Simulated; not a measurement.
Consider the substitution at a C–Ga bond: `Cl[CH2][GaH][SeH]` + HCl → `ClCCl` + `[GaH2][SeH]`.

Gas-phase electronic energies from the program, PBE0-D4/def2-TZVP geometries. CCSD(T)/CBS is the MP2 limit (def2-TZVPP, def2-QZVPP) plus CCSD(T) − MP2 in def2-TZVPP, frozen cores. This one scheme is used for every species. For Ga, Se outer-core shells are correlated without core-valence functions, which leaves a few kJ/mol of doubt a bond. Scalar relativity is left out up to krypton. Each species was taken in one conformer, which may not be the lowest.

```tsv
species	CCSD(T)/CBS(def2) energy (Eh)
`Cl[CH2][GaH][SeH]`	-4824.91348
HCl	-460.38127
`ClCCl`	-958.80256
`[GaH2][SeH]`	-4326.46797
```

**Question.** Work out ΔE.

**Answer.** ΔE = (-958.80256) + (-4326.46797) − (-4824.91348) − (-460.38127) = 0.02422 Eh = +63.6 kJ/mol.

Largest T1 diagnostic among the species: 0.012.

The D4 term adds +5.8 kJ/mol with B3LYP and +3.5 kJ/mol with PBE0; it sums over pairs of atoms, weighted by their polarisabilities, and B3LYP, whose exchange is more repulsive, gets the larger term. In def2-TZVPP, CCSD(T) changes the Hartree–Fock value by +14.4 kJ/mol (the triples alone add +0.5 kJ/mol) and MP2 changes it by +16.7 kJ/mol.

B3LYP here is the variant with VWN-RPA as its local correlation; programs differ in this.

Wall-clock times of runs on species here (2 to 8 atoms): PBE0-D4/def2-TZVPP single point (4 runs), 0.2 to 2.6 s each; MP2/def2-QZVPP single point (2 runs), 11 to 17 s each. They ran on 2 to 4 threads of Arm Neoverse N1 or Intel Xeon 6975P-C (where recorded). Some hosts were shared, and the program was a development build.
